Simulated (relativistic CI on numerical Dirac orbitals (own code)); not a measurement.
# Line list: Electric-dipole lines, Md XCVI

Computed by Dirac-Coulomb-Breit CI, orbitals from a KLI potential per configuration, model QED, unscaled Slater integrals (own radial code, finite nucleus).

CI space (outside the closed core 1s2): 2s2.2p2, 2s.2p3, 2p4, 2s2.2p.3s, 2s2.2p.3p, 2s2.2p.3d, 2p3.3s, 2p3.3p, 2p3.3d, 2s.2p2.3s, 2s.2p2.3p, 2s.2p2.3d, 2s2.2p.4s, 2s2.2p.4p, 2s2.2p.4d, 2s2.2p.4f, 2s2.3s2, 2s2.3s.3p, 2s2.3s.3d, 2s2.2p.5s, 2s2.3p2, 2s2.2p.5p, 2s2.2p.5d, 2s2.2p.5f, 2s2.2p.5g, 2s2.3p.3d, 2s.2p2.4s, 2s.2p.3s2, 2s2.3d2, 2s.2p2.4p, 2s.2p2.4d, 2s.2p2.4f, 2s.2p.3s.3p, 2s.2p.3s.3d, 2s.2p.3p2, 2s.2p.3p.3d. Levels of other configurations are missing.

| λ vac (Å) | Lower | Upper | A (s⁻¹) | E lower (10³ cm⁻¹) | E upper (10³ cm⁻¹) |
| --- | --- | --- | --- | --- | --- |
| 0.4967 | 2s2.2p2 1D_2 [3] | 2s2.2p.3d 3F°_3 [82] | 4.54e+15 | 51778 | 253103 |
| 0.4988 | 2s2.2p2 3P_0 [1] | 2s2.2p.3d 3D°_1 [31] | 7.99e+15 | 0 | 200497 |
| 0.4989 | 2s.2p3 3P°_2 [4] | 2s.2p2.3d 3D_2 [111] | 6.33e+15 | 55877 | 256323 |
| 0.4991 | 2s.2p3 3P°_2 [4] | 2s.2p2.3d 3D_3 [108] | 5.84e+15 | 55877 | 256227 |
| 0.6530 | 2s.2p3 3P°_2 [16] | 2s.2p2.3d 3D_3 [364] | 4.85e+15 | 160496 | 313632 |
| 0.6551 | 2s2.2p2 3P_2 [6] | 2s2.2p.3d 3D°_3 [119] | 8.81e+15 | 104058 | 256701 |
| 0.6564 | 2s.2p3 1P°_1 [17] | 2s.2p2.3d 3P_2 [368] | 9.08e+15 | 161619 | 313956 |
| 0.6569 | 2s2.2p2 3P_1 [2] | 2s2.2p.3d 3P°_2 [35] | 4.52e+15 | 51666 | 203886 |
| 0.6573 | 2s.2p3 5S°_2 [8] | 2s.2p2.3d 3F_3 [136] | 7.18e+15 | 107301 | 259444 |
| 0.6574 | 2s.2p3 3P°_2 [16] | 2s.2p2.3d 3P_2 [350] | 6.78e+15 | 160496 | 312617 |
| 0.6575 | 2s.2p3 3D°_3 [9] | 2s.2p2.3d 3F_4 [139] | 7.05e+15 | 107654 | 259755 |
| 0.6576 | 2s2.2p2 1D_2 [3] | 2s2.2p.3d 3F°_3 [34] | 5.57e+15 | 51778 | 203856 |
| 0.6576 | 2s.2p3 3D°_3 [9] | 2s.2p2.3d 3D_3 [138] | 4.18e+15 | 107654 | 259729 |
| 0.6584 | 2s.2p3 3P°_2 [4] | 2s.2p2.3d 3D_3 [38] | 5.57e+15 | 55877 | 207760 |
| 0.6585 | 2s.2p3 1D°_2 [12] | 2s.2p2.3d 1F_3 [148] | 7.74e+15 | 108930 | 260790 |
| 0.6595 | 2p4 1D_2 [19] | 2p3.3d 1D°_2 [380] | 7.36e+15 | 165571 | 317210 |
| 0.6596 | 2p4 3P_1 [18] | 2p3.3d 3D°_2 [377] | 6.93e+15 | 165458 | 317072 |
| 0.6596 | 2p4 1D_2 [19] | 2p3.3d 1F°_3 [379] | 7.00e+15 | 165571 | 317184 |
| 0.6601 | 2p4 3P_2 [14] | 2p3.3d 3D°_3 [159] | 8.99e+15 | 113381 | 264876 |
| 0.6625 | 2s.2p3 1P°_1 [5] | 2s.2p2.3d 3D_2 [39] | 5.00e+15 | 57006 | 207944 |
| 1.7497 | 2s2.2p2 1D_2 [3] | 2s.2p3 1D°_2 [12] | 4.91e+14 | 51778 | 108930 |
| 1.8693 | 2s2.2p.3d 3F°_2 [30] | 2s2.2p.4f 3G_3 [87] | 1.09e+15 | 200264 | 253759 |
| 1.8740 | 2s.2p2.3d 3D_2 [37] | 2s.2p2.4f 3F°_3 [129] | 1.11e+15 | 204309 | 257671 |
| 1.9766 | 2s.2p2.3d 3D_3 [38] | 2s.2p2.4f 3F°_4 [131] | 1.15e+15 | 207760 | 258352 |
| 1.9766 | 2s2.2p.3d 3F°_3 [34] | 2s2.2p.4f 3G_4 [89] | 1.13e+15 | 203856 | 254448 |
| 1.9777 | 2s2.2p.3d 3P°_2 [35] | 2s2.2p.4f 3D_3 [90] | 9.61e+14 | 203886 | 254450 |
| 1.9830 | 2s.2p2.3d 3D_2 [39] | 2s.2p2.4f 3F°_3 [132] | 1.10e+15 | 207944 | 258372 |
| 4.2460 | 2s2.2p.4f 3G_3 [87] | 2s2.2p.5g 3H°_4 [175] | 3.56e+14 | 253759 | 277311 |
| 4.3351 | 2s2.2p.4f 3G_4 [89] | 2s2.2p.5g 3H°_5 [177] | 3.60e+14 | 254448 | 277515 |
| 4.3354 | 2s2.2p.4f 3D_3 [90] | 2s2.2p.5g 3F°_4 [178] | 3.50e+14 | 254450 | 277516 |

Terms are leading LS components. Brackets give the number of a level in order of energy, since labels repeat. The list gives strong lines, with weight on those to low levels, without lines whose two gauges differ by over a factor of 2.5, among the lowest 382 of 791 levels, so that lines to higher ones, which can be the strongest, are missing. Levels whose partners in the same complex of configurations lie outside the list can be far off, and so can their lines. Rates are taken at the computed energies, electric ones in the length gauge.

At this charge energies of transitions that change n are usually good to better than 1 %, and those within a shell (Δn = 0) to a few per cent.

LS names give the leading component of a level, which can be under half, so a name can repeat, a term be missing and a line seem to break the LS rules.

Timing: the run behind this took 3.7 s on one thread (processor not recorded).
